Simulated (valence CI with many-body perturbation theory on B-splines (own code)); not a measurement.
## Ac LXXXIV: what the settings do

Computed by relativistic CI+MBPT: four valence electrons over a frozen Dirac-Fock core [He], radial functions for each j: 6 s, 6 p, 5 d, 3 f, 1 g, with the one-electron correlation potential Σ1 (screened to all orders), the two-electron term Σ2, the three-electron term Σ3, Breit, model QED; selected single and double excitations, second order for the rest, scaled by the run's own slope (own B-spline code, finite nucleus).

No measured spectrum was set against this ion. As an estimate, large intervals hold to a few tenths of a per cent, small ones and those within an open d or f shell to about a per cent.

The reference run has the lowest level (2s^2 2p1/2^2) J=0 and an ionisation energy of 28615.0 eV. Its largest variational space holds 7305 state functions.

Levels are named by their leading jj configuration (3d3/2^4 stands for four electrons in 3d with j = 3/2), which in mixed levels can hold well under half, so a name can repeat and another be missing. Letters in brackets count levels of one name in rising energy.

Changed runs:
A. scale of Σ1 1 → 0
B. hole-hole ladder in Σ2 on → off
C. scale of Σ2 1 → 1.2; scale of Σ1 1 → 1.1
D. box radius (bohr) 0.69486 → 0.29 (bad on purpose)

Excitation energies of the reference run in × 10³ cm⁻¹, and shifts in cm⁻¹:

| Level | Reference | A | B | C | D |
| --- | --- | --- | --- | --- | --- |
| (2s^2 2p1/2 2p3/2) J=1 | 27337 | -3184 | -64 | +290 | -89 |
| (2s^2 2p1/2 2p3/2) J=2 | 27475 | -3183 | -64 | +347 | -157 |
| (2s 2p1/2^2 2p3/2) J=2 | 30694 | +698 | -285 | -584 | -136 |
| (2s 2p1/2^2 2p3/2) J=1 | 31612 | +696 | -285 | -879 | -39 |
| (2s^2 2p3/2^2) J=2 | 55161 | -6340 | -87 | +651 | -71 |
| (2s^2 2p3/2^2) J=0 | 55831 | -6350 | +3.1 | +756 | +118 |
| (2s 2p1/2 2p3/2^2) J=2 [a] | 57761 | -2487 | -354 | -55 | -160 |
| (2s 2p1/2 2p3/2^2) J=3 | 58137 | -2480 | -354 | -126 | -315 |
| (2s 2p1/2 2p3/2^2) J=0 | 58872 | -2501 | -261 | -2.1 | +127 |
| (2s 2p1/2 2p3/2^2) J=1 [a] | 59105 | -2486 | -352 | -568 | -104 |
| (2s 2p1/2 2p3/2^2) J=2 [b] | 59152 | -2486 | -354 | -443 | -172 |
| (2s 2p1/2 2p3/2^2) J=1 [b] | 59205 | -2492 | -263 | -221 | +36 |
| Ionisation energy (eV) | 28615.0 | -0.7 | -0.0078 | +0.075 | -0.059 |

Cost: 4 timed runs behind this needed 5.2 to 6.3 s of wall time each, on one thread of Arm Neoverse V1. The hosts were shared with other jobs, which can slow a run.
